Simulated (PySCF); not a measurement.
## Worked example: oscillator strength and radiative lifetime

Ga(H)(F)2(HOMe) (CH5F2GaO), SMILES CO.[F][GaH][F] (of its parts, which are bonded in the computed structure), neutral, multiplicity 1.

Coordinates come from a PBE0-D3(BJ)/def2-SVP optimisation. The structure was generated by enumeration; whether it is a known compound was not checked.

TDDFT-M06-2X/def2-SVPD in PySCF puts the first singlet state with f over 0.02 at 8.61 eV (vertical), with the transition dipole (0.001, -0.091, -0.497) in atomic units.

Q: Find the oscillator strength, the wavelength and the radiative lifetime that this transition would have in vacuum if emission retraced absorption.

A: 
|μ|² = 0.2553 au, so |μ| = 1.28 D. ΔE = 8.61/27.211 = 0.3164 hartree. f = (2/3) ΔE |μ|² = 0.054 (the program prints 0.054).
λ = 1239.84/8.61 = 144 nm; ν = 69444 cm⁻¹.
Einstein's coefficient A = 0.6670 ν² f s⁻¹ (ν in cm⁻¹) = 1.7e8 s⁻¹, so τ = 1/A = 5.8 ns. This state is S1. The figure is the radiative limit of this one transition; relaxation, internal conversion, crossing to triplets and a medium change what is measured.
